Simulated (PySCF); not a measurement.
Order these species by their calculated properties.

Species are written as SMILES; each is one conformer at its optimised geometry, gas phase, non-relativistic unless stated; the electronic structure was computed with PySCF and density fitting.

The conformers computed, where there is a choice (atom-mapped SMILES and torsion angles):
- `[CH3:1][C:2](=[O:3])[NH:4][C:5]1[CH:6]=[CH:7][CH:8]=[CH:9]1`: C1–C2–N4–C5 180°, C2–N4–C5–C6 180°
- `[CH2:1][CH2:2][C@H:3]([CH3:4])[CH2:5][CH2:6][F:7]`: C1–C2–C3–C4 68°, C2–C3–C5–C6 -65°, C3–C5–C6–F7 -60°
- `[CH:1]#[C:2][C:3](=[O:4])[NH:5][CH2:6]/[C:7]=[CH:8]\[CH3:9]`: C2–C3–N5–C6 -175°, C3–N5–C6–C7 122°, N5–C6–C7–C8 48°
- `[CH2:1][C@@:2]([CH3:3])([CH2:4][CH3:5])[CH2:6][NH2:7]`: C1–C2–C4–C5 -62°, C1–C2–C6–N7 61°, H–N7–C6–C2 -61°, H–N7–C6–C2 180°
- `[CH3:1][CH:2][C@@H:3]([CH3:4])[CH2:5][CH2:6][F:7]`: C1–C2–C3–C4 102°, C2–C3–C5–C6 63°, C3–C5–C6–F7 -177°

The conformers of `C#C[C@H]1C[CH]NC(=O)C1` [doublet state] aren't listed.

(1) Rank by isotropic g value, lowest first (unrestricted B3LYP/pcH-1, mean-field spin–orbit at GFN2-xTB geometries).
A. `C#C[C@H]1C[CH]NC(=O)C1` [radical]
B. `[CH2]C[C@H](C)CCF` [radical]
C. `C[Si@H]1[C]=CC=C1` [radical]
D. `CC(=O)N[C]1C=CC=C1` [radical]
E. `[C](/CNC(C#C)=O)=C/C` [radical]

(2) By how much do the two ends of that ranking differ?

(3) Rank by smallest rotational constant, highest first (GFN2-xTB).
A. `C[CH][C@@H](C)CCF` [radical]
B. `C[Si@H]1[C]=CC=C1` [radical]
C. `[CH2][C@@](C)(CC)CN` [radical]
D. `C([CH2])[C@@H](CCF)C` [radical]
E. `C(C(NC/[C]=C\C)=O)#C` [radical]
F. `CC(=O)N[C]1C=CC=C1` [radical]

(4) By how much do the two ends of that ranking differ?

Results:

(1) C (2.00199), E (2.00219), B (2.00268), D (2.00283), A (2.00315).

(2) By 0.00116, between `C#C[C@H]1C[CH]NC(=O)C1` [doublet state] and `C[Si@H]1[C]=CC=C1` [doublet state].

(3) B (2.001 GHz), C (1.627 GHz), D (1.377 GHz), A (1.083 GHz), F (0.832 GHz), E (0.700 GHz).

(4) By 1.301 GHz, between `C[Si@H]1[C]=CC=C1` [doublet state] and `C#CC(=O)NC/[C]=C\C` [doublet state].

Run times: 7 timed runs behind this (inputs of 13 to 21 atoms) took 42 s to 2.9 min of wall time each (median 83 s), on one thread of various Arm Neoverse and Intel Xeon processors. The hosts were shared, so the times are rough.
